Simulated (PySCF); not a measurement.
Isomers of CH7O2PSi2. The calculation used PBE0-D3(BJ)/def2-SVP geometry optimisation, gas phase in PySCF 2.14.0. Energies are electronic, without zero-point or thermal terms, for one conformer each. No frequencies were run at this level. Point groups hold within 0.08 Å.

Problem. Rank from lowest to highest electronic energy at this level (kcal/mol).
A. `[O:1]=[CH:2][O:3][SiH2:4][PH:5][SiH3:6]` with O1–C2–O3–Si4 1°, C2–O3–Si4–P5 -57°, O3–Si4–P5–Si6 94°
B. `[O:1]=[C:2]([OH:3])[SiH2:4][SiH2:5][PH2:6]` with O1–C2–O3–H 0°, O1–C2–Si4–Si5 2°, C2–Si4–Si5–P6 60°, Si4–Si5–P6–H -74° and -168°
C. `[O:1]=[C:2]([OH:3])[Si@H:4]([SiH3:5])[PH2:6]` with O1–C2–O3–H 0°, O1–C2–Si4–Si5 -52°, C2–Si4–P6–H -73° and -167°

Solution. A (0.0), B (24.4), C (24.7).

As drawn, the lowest has an Si–O bond, which the highest lacks; the highest has an O–H bond, an Si–Si bond and an Si–C bond, which the lowest lacks. Neighbours under 2.5 kcal/mol apart (O=C(O)[SiH2][SiH2]P and O=C(O)[Si@H]([SiH3])P) can change places with a better method, another conformer or zero-point energy.

```tsv
SMILES	E (Eh)	E rel (kcal/mol)	dipole (D)	point group	A, B, C (MHz)
O=CO[SiH2]P[SiH3]	-1112.15174	0.0	1.39	C1	2588, 1398, 1054
O=C(O)[SiH2][SiH2]P	-1112.11286	24.4	1.07	C1	2815, 1014, 836.8
O=C(O)[Si@H]([SiH3])P	-1112.11230	24.7	1.21	C1	1670, 1552, 886.6
```

Problem. How do the relative energies change in single points at PBE0/pcSseg-1 (no added dispersion term) on the same geometries?

Solution. 
| SMILES | PBE0-D3(BJ)/def2-SVP (kcal/mol) | PBE0/pcSseg-1 (kcal/mol) | shift |
| --- | --- | --- | --- |
| O=CO[SiH2]P[SiH3] | 0.0 | 0.0 | 0.0 |
| O=C(O)[SiH2][SiH2]P | 24.4 | 22.8 | -1.6 |
| O=C(O)[Si@H]([SiH3])P | 24.7 | 22.9 | -1.8 |

Each column counts from its own lowest isomer. The order is unchanged; the largest shift is 1.8 kcal/mol.

Wall-clock times with 13 atoms in the input: PBE0/pcSseg-1 NMR shielding (3 runs), 16 to 20 s each; PBE0-D3(BJ)/def2-SVP geometry optimisation (3 runs), 96 s to 2 min each. They ran on one thread of Arm Neoverse V1 or Arm Neoverse V2. The times give a sense of scale, and aren't a controlled comparison. The hosts were shared, so the times are rough.
